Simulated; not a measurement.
Reactions of C3H7BFN (`BC(=C)NCF`).

Computed with an electronic-structure code on PBE0-D4/def2-TZVP structures; ΔE is electronic, products minus reactants. CBS: MP2 limit from def2 TZ/QZ plus the TZ coupled-cluster correction, frozen cores. This one scheme is used for every species, atoms too. DFT in def2-TZVPP. No spin–orbit coupling; open shells (•) take unrestricted orbitals. Spin–orbit coupling would lower the free atoms: a little for B, C, F. def2 core potentials past Kr. For Br, I outer-core shells are correlated without core-valence functions, so the limit isn't a true one: a few kJ/mol of doubt a bond, and 10 to 20 or more in all where bonds break to atoms. Scalar relativity is left out up to krypton. One conformer a species, not always the lowest. Close contacts that the SMILES don't draw, and that count in the energies: I···B 2.66 Å in `BB(C)I`.

| reaction | HF/CBS(def2) (kcal/mol) | ωB97M-V (kcal/mol) | r2SCAN-D4 (kcal/mol) | ωB97X-V (kcal/mol) |
| --- | --- | --- | --- | --- |
| `BC(=C)NCF` + H₂ → `C=CNCF` + BH₃ | -4.2 | 3.3 | 5.4 | 2.4 |
| `BC(=C)NCF` + `C=C=CN` → `BNC=C=C` + `C=CNCF` | -30.9 | -30.5 | -30.1 | -30.1 |
| `BC(=C)NCF` → B• + 3 C• + F• + 7 H• + N• | 884.5 | 1222.2 | 1221.8 | 1219.7 |
| `BC(=C)NCF` + `NCS` → `BSCN` + `C=CNCF` | -17.8 | -19.1 | -20.0 | -19.2 |
| `BC(=C)NCF` + `O[SiH2]S[SiH3]` → `BO[SiH2]S[SiH3]` + `C=CNCF` | -28.9 | -26.0 | -25.0 | -26.0 |
| `BC(=C)NCF` + `NCCN` → `BNCCN` + `C=CNCF` | -32.2 | -33.0 | -32.4 | -32.6 |
| `BC(=C)NCF` + `CBI` → `BB(C)I` + `C=CNCF` | 10.3 | 5.9 | 3.7 | 6.2 |
| `BC(=C)NCF` + `C1N[SiH2]1` → `BC(=C)N1C[SiH2]1` + `NCF` | -2.3 | -1.2 | -1.4 | -1.3 |
| `BC(=C)NCF` + HBr → `BC(=C)Br` + `NCF` | 1.2 | 3.2 | 3.9 | 3.3 |
| `BC(=C)NCF` + `OC(F)Cl` → `BOC(F)Cl` + `C=CNCF` | -26.3 | -23.4 | -22.1 | -23.5 |

(1) Give the CCSD(T)/CBS values in the same order. (Best estimate.)

Largest T1 diagnostic: 0.014, for B•.

Answers

(1) Computed: 3.7, -30.2, 1212.6, -18.8, -25.4, -32.0, 5.9, -1.6, 2.3, -23.1 kcal/mol.

Wall times of runs on species here (2 to 14 atoms): PBE0-D4/def2-TZVPP single point (21 runs), 0.05 to 6 s each; r2SCAN-D4/def2-TZVPP single point (21 runs), 0.2 to 9 s each; B97M-V/def2-TZVPP single point (16 runs), 0.15 to 14 s each; wB97M-V/def2-TZVPP single point (21 runs), 0.15 to 23 s each; PBE0-D4/def2-TZVP vibrational analysis (16 runs), 0.15 s to 3.8 min each; CCSD(T)/def2-TZVPP single point (21 runs), 0.1 s to 18 min each. They ran on 2 to 4 threads of various AMD EPYC, Arm Neoverse and Intel Xeon processors (where recorded). Some hosts were shared, so the times are rough. The program was a development build.
